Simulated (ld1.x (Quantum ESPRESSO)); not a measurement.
# Logarithmic derivatives: astatine (At), TM

ld1.x (Quantum ESPRESSO) 7.5 input, shortened:

```
&input
   title='At', zed=85., rel=1, dft='PBESOL', iswitch=3,
   config='[Xe] 4f14 5d10 6s2 6p5'
 /
 &inputp
   pseudotype=2, tm=.true., lloc=0,
   nlcc=.false.
 /
3
6P  2  1   5.00   0.00  2.00  2.00  0.0
5D  3  2  10.00   0.00  1.30  1.30  0.0
6S  1  0   2.00   0.00  1.40  1.40  0.0
 &test
   configts(1)='5d10 6s2 6p5'
 /
```

The phase is arctan(r·u′/u) with u = r·R(r), unwrapped; energies in Ry, scanned from -5 to 5 Ry. A pole is an energy at which the radial function vanishes at the test radius. The pseudo phase is shifted by a multiple of π to meet the all-electron one at the reference energy, and phase errors are pseudo minus all-electron; the curves can meet again beyond the range given. Levels narrower than the energy grid can be missing from the lists of poles.

| channel | radius (bohr) | reference energy (Ry) | poles, all-electron | poles, pseudo | unbroken range about the reference energy with phases within 0.05 rad | phase error 1 Ry above the reference energy (rad) |
| --- | --- | --- | --- | --- | --- | --- |
| s | 2.20 | -1.43 | 0.71 | 0.36, 2.87 | below 0.6 | -0.011 |
| p | 2.20 | -0.49 | 3.19 | 2.97 | the whole range | -0.006 |
| d | 2.20 | -2.91 | -2.69 | -2.69 | below 0.8 | +0.003 |

Phases in the s channel:

```
E (Ry)  all-electron  pseudo
 -5.00         1.291   1.288
 -4.74         1.276   1.272
 -4.48         1.257   1.253
 -4.22         1.235   1.230
 -3.96         1.208   1.203
 -3.70         1.175   1.168
 -3.44         1.131   1.124
 -3.18         1.072   1.063
 -2.92         0.989   0.979
 -2.66         0.864   0.852
 -2.40         0.663   0.649
 -2.14         0.327   0.312
 -1.88        -0.169  -0.178
 -1.62        -0.656  -0.658
 -1.36        -0.980  -0.980
 -1.10        -1.174  -1.176
 -0.84        -1.296  -1.301
 -0.58        -1.378  -1.387
 -0.32        -1.437  -1.451
 -0.06        -1.482  -1.502
  0.20        -1.518  -1.545
  0.46        -1.547  -1.587
  0.72        -1.572  -1.632
  0.98        -1.594  -1.690
  1.24        -1.614  -1.792
  1.50        -1.632  -2.134
  1.76        -1.649  -4.023
  2.02        -1.666  -4.503
  2.28        -1.683  -4.616
  2.54        -1.699  -4.670
  2.80        -1.717  -4.705
  3.06        -1.735  -4.730
  3.32        -1.754  -4.751
  3.58        -1.776  -4.769
  3.84        -1.800  -4.785
  4.10        -1.827  -4.801
  4.36        -1.859  -4.816
  4.62        -1.897  -4.831
  4.88        -1.945  -4.847
```

The calculation behind this took 4.6 s (wall time) on one thread (processor not recorded).
